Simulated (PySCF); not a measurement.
**PBE on No³⁺ (nobelium, charge +3)**

Configuration: [Rn] 5f13, 2F determinant. Computed with PySCF 2.14 in cc-pVDZ-X2C, with the spin-free X2C one-electron Hamiltonian (Gaussian nucleus).

```json
{
 "Total energy": "-36580.64 hartree",
 "One-electron energy": "-49390.83 hartree",
 "Hartree (Coulomb) energy": "13404.91 hartree",
 "Exchange-correlation energy": "-594.71 hartree",
 "⟨S²⟩": "0.7502",
 "⟨L²⟩": "12.008",
 "Sum of ⟨r⟩": "48.59 bohr",
 "Sum of ⟨r²⟩": "47.01 bohr²",
 "Traceless quadrupole moment −½Σ⟨3z² − r²⟩ along its main axis": "-0.415 e·bohr²",
 "Langevin diamagnetic susceptibility": "-37.2 ×10⁻⁶ cm³/mol",
 "Time after the integrals": "about 6 core-seconds"
}
```

| shell | electrons | mean orbital energy (hartree) | spread (hartree) | rms radius, mean of both spins (bohr) |
| --- | --- | --- | --- | --- |
| 1s α | 1 | -5474.48371 | 0 | 0.0129 |
| 1s β | 1 | -5474.48365 | 0 | 0.0129 |
| 2s α | 1 | -1066.77853 | 0 | 0.0525 |
| 2s β | 1 | -1066.77822 | 0 | 0.0525 |
| 2p α | 3 | -860.89525 | 0.00608 | 0.0510 |
| 2p β | 3 | -860.89493 | 0.00573 | 0.0510 |
| 3s α | 1 | -278.76426 | 0 | 0.135 |
| 3s β | 1 | -278.75835 | 0 | 0.135 |
| 3p α | 3 | -222.64658 | 0.02803 | 0.142 |
| 3p β | 3 | -222.64027 | 0.02129 | 0.142 |
| 3d α | 5 | -177.05951 | 0.02281 | 0.131 |
| 3d β | 5 | -177.05441 | 0.01888 | 0.131 |
| 4s α | 1 | -75.84896 | 0 | 0.287 |
| 4s β | 1 | -75.84510 | 0 | 0.287 |
| 4p α | 3 | -57.46068 | 0.04328 | 0.313 |
| 4p β | 3 | -57.45744 | 0.03980 | 0.313 |
| 4d α | 5 | -40.31772 | 0.04043 | 0.328 |
| 4d β | 5 | -40.31409 | 0.03763 | 0.328 |
| 4f α | 7 | -23.85396 | 0.05026 | 0.317 |
| 4f β | 7 | -23.84822 | 0.04172 | 0.317 |
| 5s α | 1 | -18.39352 | 0 | 0.578 |
| 5s β | 1 | -18.37562 | 0 | 0.578 |
| 5p α | 3 | -12.41288 | 0.08429 | 0.655 |
| 5p β | 3 | -12.39071 | 0.06029 | 0.655 |
| 5d α | 5 | -6.53550 | 0.07494 | 0.763 |
| 5d β | 5 | -6.51032 | 0.05536 | 0.763 |
| 6s α | 1 | -3.43481 | 0 | 1.27 |
| 6s β | 1 | -3.41454 | 0 | 1.27 |
| 6p α | 3 | -2.02965 | 0.04963 | 1.59 |
| 6p β | 3 | -2.01527 | 0.03288 | 1.59 |
| 5f α | 7 | -1.34951 | 0.09043 | 1.11 |
| 5f β | 6 | -1.32409 | 0.06580 | 1.11 |

Spin-orbit coupling, absent here, splits the open shell strongly.

Densities and radii are taken from the X2C orbitals without a picture-change correction, which distorts them close to the nucleus.
